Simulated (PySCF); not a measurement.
## Relativistic terms along the 14-electron series

Hartree-Fock calculated with PySCF 2.14 for the closed shells 1s1/2, 2s1/2, 2p1/2, 2p3/2, 3s1/2, 3p1/2, each ion in its own even-tempered s, p basis with a Gaussian nucleus. DC is four-component Dirac-Coulomb; Gaunt and Breit enter at first order (for levels, after relaxing the spinors in their mean field); X2C-1e keeps the bare 1/r₁₂; QED is absent.

```csv
ion,E(DC) (hartree),X2C-1e − DC (hartree),Gaunt (hartree),Breit (hartree)
Mo²⁸⁺,-3485.674,0.6880,2.440,2.220
In³⁵⁺,-4878.264,1.113,4.033,3.667
Ba⁴²⁺,-6528.972,1.693,6.233,5.666
Eu⁴⁹⁺,-8453.624,2.464,9.165,8.332
Yb⁵⁶⁺,-10672.423,3.472,12.97,11.80
Pt⁶⁴⁺,-13602.111,4.993,18.61,16.94
Fr⁷³⁺,-17463.349,7.343,26.98,24.61
Cf⁸⁴⁺,-23148.402,11.59,41.02,37.51
Db⁹¹⁺,-27445.145,15.53,52.85,48.45
```

Q: With what power of Z does each term grow between Z = 49 and Z = 105?

A: X2C-1e − DC: 3.46; Gaunt: 3.38; Breit: 3.39. One-electron relativistic terms scale as Z⁴α² at low Z and faster as Zα grows; two-electron ones (picture change, Gaunt, Breit) as Z³α².

Run times: 9 timed runs behind this took 54 s to 2.1 min of wall time each (median 71 s), on one thread of various AMD EPYC, Arm Neoverse and Intel Xeon processors. The hosts were shared with other jobs, which can slow a run.
